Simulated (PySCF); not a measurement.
Series: (BN)n rings. Isolated molecules, 0 K electronic values unless said otherwise. Each species was relaxed from one start; no search for lower structures was made at this level. Multiplicities of some members were assumed. All members: neutral, multiplicity 1. Level: PBE0-D3(BJ)/def2-SVP // CAM-B3LYP-D3(BJ)/def2-SVP (PySCF). Delta-SCF ions had no search for a lower state.  The removal energy is E(N − 1 electrons) − E(N electrons) at the parent's geometry; ε(HOMO) is measured against the vacuum level.

```csv
species,−ε(HOMO) (eV),vertical ionisation energy (Delta-SCF) (eV)
cyclo-B12N12,7.58,8.68
cyclo-B10N10,7.61,8.86
cyclo-B8N8,7.67,9.09
cyclo-B6N6,7.73,withheld
cyclo-B9N9,7.88,9.26
cyclo-B5N5,8.38,10.26
```

Problem. Fit vertical ionisation energy (Delta-SCF) = a + b·x to the 5 complete rows by least squares, with x = −ε(HOMO) in eV. Give a, b and the rms residual, and predict the withheld value.

Solution. Means of the 5 rows: x̄ = 7.824, ȳ = 9.23 eV. Σ(x − x̄)² = 0.44132 and Σ(x − x̄)(y − ȳ) = 0.8093, so b = 1.834 and a = ȳ − b·x̄ = -5.119 eV. The rms residual is 0.086 eV. At x = 7.73 the line gives 9.06 eV. The run for cyclo-B6N6 gave 9.41 eV, so the line is off by 0.35 eV, more than twice the rms residual.

Codes: PySCF.
